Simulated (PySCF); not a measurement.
Compound: pivaloyl fluoride, C5H9FO.
Cartesian coordinates in Å at the PBE0-D3(BJ)/def2-SVP level; atoms count from 1:
```xyz
16
C5H9FO angstrom
C      0.178    1.348   -0.702
C     -0.059    0.036    0.038
C     -0.380   -1.095   -0.949
C      1.165   -0.341    0.884
C     -1.239    0.210    0.969
O     -1.900    1.174    1.152
F     -1.505   -0.925    1.642
H      0.372    2.171    0.001
H      1.045    1.249   -1.371
H     -0.697    1.627   -1.307
H      0.470   -1.237   -1.632
H     -1.266   -0.856   -1.556
H     -0.565   -2.043   -0.425
H      1.409    0.450    1.610
H      0.998   -1.277    1.434
H      2.037   -0.478    0.227
```

The closed-shell ground state was solved at several levels (PySCF, density fitting, gas phase, non-relativistic).

| level | basis functions | HOMO (eV) | LUMO (eV) | gap (eV) | dipole (D) |
| --- | --- | --- | --- | --- | --- |
| LDA/pcSseg-1 | 164 | -7.18 | -1.71 | 5.47 | 2.95 |
| KT3/pcSseg-1 | 164 | -7.12 | -1.33 | 5.79 | 2.85 |
| KT2/pcSseg-1 | 164 | -7.14 | -1.37 | 5.77 | 2.90 |
| B3LYP/pcSseg-1 | 164 | -8.39 | -0.54 | 7.85 | 3.00 |
| CAM-B3LYP/pcSseg-1 | 164 | -10.13 | 0.98 | 11.11 | 3.05 |

Task: Estimate the row for BP86/pcSseg-1, a basis of 164 functions; the other rows only guide the guess.

Result: HOMO -7.10 eV, LUMO -1.51 eV, gap 5.59 eV, dipole 2.89 D.

Task: Over all these levels, which gives the widest orbital gap and which the narrowest?

Result: CAM-B3LYP/pcSseg-1 (range-separated hybrid) has the widest, 11.11 eV, and LDA/pcSseg-1 (LDA) the narrowest, 5.47 eV. From the narrowest to the widest the HOMO moves by -2.95 eV and the LUMO by +2.69 eV.

Task: How far do the dipole and the HOMO energy spread over the levels?

Result: The dipole runs from 2.85 to 3.05 D (mean 2.94 D) and the HOMO from -10.13 to -7.10 eV.

Wall-clock times with 16 atoms in the input: B3LYP/pcSseg-1 NMR shielding, 27 s; CAM-B3LYP/pcSseg-1 NMR shielding, 37 s; LDA/pcSseg-1 NMR shielding, 46 s; BP86/pcSseg-1 NMR shielding, 54 s; KT3/pcSseg-1 NMR shielding, 55 s; KT2/pcSseg-1 NMR shielding, 56 s. They ran on one thread of Intel Xeon Platinum 8175M. The times give a sense of scale, and aren't a controlled comparison. The hosts were shared with other jobs.
